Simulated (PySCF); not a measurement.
[Gd(C4H4)H2]− at several levels of theory

Computed with PySCF 2.14.0 (density fitting, no spin-orbit coupling) at the geometry relaxed with PBE0:

```xyz
11
[Gd(C4H4)H2]− (singlet in the valence; each metal's 4f electrons, 7 of them, lie in its core potential, out of spins and levels)
Gd    0.1199    0.0000   -0.5908
C     0.6974    0.7491    1.6678
C    -0.7573    0.7056    1.8250
C    -0.7573   -0.7056    1.8250
C     0.6974   -0.7491    1.6678
H     1.4433    1.4439    2.0665
H    -1.5539    1.4562    1.7620
H    -1.5539   -1.4562    1.7620
H     1.4433   -1.4439    2.0665
H     1.6691    0.0000   -2.1308
H    -1.8815    0.0000   -1.3768
```

| level | basis | state | HOMO (eV) | gap (eV) | charge on Gd1 (e) | population of f-type functions on Gd1 (polarisation alone where 4f lies in the core) | dipole about the centre of mass (D) | largest force component (eV/Å) |
| --- | --- | --- | --- | --- | --- | --- | --- | --- |
| PBE0 | Gd lcecp-1-SVP with ECP53, C def2-SVP, H def2-SVP | singlet | -0.68 | 3.75 | 0.34 | 0.03 | 0.74 | 0.01 |
| CAM-B3LYP | the same | singlet | -1.81 | 5.65 | 0.29 | 0.03 | 0.63 | 0.16 |
| PBE0 | Gd lcecp-1-TZVP with ECP53, C def2-TZVP, H def2-TZVP | singlet | -0.73 | 3.73 | 0.70 | 0.03 | 0.63 | 0.25 |

In the lcecp rows the 4f levels are missing from HOMO and gap, and the state counts the valence alone.

Charges are Mulliken's, which hang on the basis. The relaxation used the grid (50, 194), these runs (75, 302) or, all-electron (x2c bases, spin-free X2C Hamiltonian), (99, 590).

Q: A further run in the first row's basis gives HOMO (eV) 0.29, gap (eV) 2.32, charge on Gd1 (e) 0.36, population of f-type functions on Gd1 (polarisation alone where 4f lies in the core) 0.03, dipole about the centre of mass (D) 0.88, largest force component (eV/Å) 0.32. Which level was it?
A. r2SCAN
B. TPSSh
C. TPSS

A: C. The others give HOMO -0.09 eV (TPSSh); 0.12 eV (r2SCAN).

In the first row's basis the gap widens with exact exchange: 2.3 to 2.5 eV for TPSS, r2SCAN (none); 3.0 to 3.8 eV for TPSSh, PBE0 (a fixed share); 5.7 eV for CAM-B3LYP (rising or full at long range).

An lcecp potential fixes the number of 4f electrons, so in runs with it no electron can move into or out of that shell.

The highest filled level of some runs lies above zero, as often for anions with such functionals and bases.

Timing: 6 timed runs behind this (inputs of 11 atoms) took 11 to 47 s of wall time each (median 15 s), on 2 threads of Arm Neoverse V1. The hosts were shared with other jobs.
